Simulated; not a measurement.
Consider the cleavage of the Al–Si bond: `[CH3][AlH][SiH2][SbH2]` + `OCS` → `[CH3][AlH][O]CS` + `[SiH3][SbH2]`.

Program: an electronic-structure code. Geometries: PBE0-D4/def2-TZVP. ΔE: electronic, gas phase. CBS: MP2 limit from def2 TZ/QZ plus the TZ coupled-cluster correction, frozen cores. DFT in def2-TZVPP. def2 core potentials past Kr. For Sb outer-core shells are correlated without core-valence functions, which leaves a few kJ/mol of doubt a bond. One conformer a species, not always the lowest. Close contacts that the SMILES don't draw, and that count in the energies: S···Al 2.56 Å in `[CH3][AlH][O]CS`.

`[CH3][AlH][SiH2][SbH2]`:

Z-matrix (Å, degrees):
```
C
Al 1 1.955
H 1 1.093 2 111.7
H 1 1.092 2 111.9 3 121.6
H 1 1.095 2 109.9 3 -119.1
Si 2 2.413 1 119.9 3 -143.2
Sb 2 3.159 1 109.1 3 -84.2
H 2 1.590 1 124.9 3 41.3
H 6 1.487 2 124.4 1 -6.5
H 6 1.487 2 123.9 1 -166.8
H 7 1.709 2 85.0 1 -18.7
H 7 1.763 2 39.7 1 75.7
```

`OCS`:

Z-matrix (Å, degrees):
```
C
S 1 1.793
O 1 1.405 2 110.6
H 1 1.095 2 109.2 3 123.4
H 1 1.097 2 104.5 3 -120.8
H 2 1.343 1 96.4 3 -70.0
H 3 0.962 1 108.1 2 177.5
```

`[CH3][AlH][O]CS`:

```xyz
12

C     1.654   -1.225   -0.342
Al    0.451   -0.191    0.789
O    -1.293   -0.445    0.583
C    -1.828    0.739    0.192
S    -0.449    1.842   -0.471
H     2.603   -0.701   -0.495
H     1.898   -2.185    0.125
H     1.225   -1.444   -1.324
H     0.891    0.400    2.198
H    -2.571    0.647   -0.606
H    -2.246    1.343    1.009
H    -0.337    1.219   -1.658
```

`[SiH3][SbH2]`:

```xyz
7

Si    0.228   -0.289    0.878
Sb    0.505    0.404   -1.586
H     1.045    0.621    1.723
H     0.741   -1.675    1.042
H    -1.184   -0.237    1.334
H    -0.518    1.752   -1.352
H    -0.817   -0.577   -2.040
```

```
   level  ΔE (kJ/mol)
BHLYP-D4       -149.9
 r2SCANh       -143.1
```

(1) What does CCSD(T)/CBS give? (Best estimate.)

Largest T1 diagnostic among the species: 0.014.

## Answers

(1) The calculation gave: -136.7 kJ/mol. The listed levels differ from it by -13.2, -6.4 kJ/mol.

From PBE to PBE0 (25 % exact exchange), in def2-TZVPP and without D4, ΔE moves by −4.6 kJ/mol. At CCSD(T), def2-SVP lies −17.0 kJ/mol from the extrapolated value and def2-TZVPP −4.7 kJ/mol. Leaving LDA and LC-ωPBE aside and taking each functional with its dispersion term where it has one, the values, not all of them listed here, spread over 28.6 kJ/mol, from CAM-B3LYP-D4 to PBE-D4.

CCSD(T)/CBS has its own doubt, a few kJ/mol and more with outer-core shells, so smaller differences from it don't rank the levels.

Wall times of runs on species here (7 to 12 atoms): PBE-D4/def2-TZVPP single point (4 runs), 1.1 to 6 s each; BHLYP-D4/def2-TZVPP single point (4 runs), 1.3 to 4.6 s each; CCSD(T)/def2-SVP single point (4 runs), 0.7 to 8 s each; CAM-B3LYP-D4/def2-TZVPP single point (4 runs), 1.4 to 5.5 s each; PBE0-D4/def2-TZVP relaxation (4 runs), 11 s to 3.6 min each; CCSD(T)/def2-TZVPP single point (4 runs), 12 s to 5.4 min each. They ran on 2 to 4 threads of various Arm Neoverse and Intel Xeon processors (where recorded). Some hosts were shared with other jobs. The program was a development build.
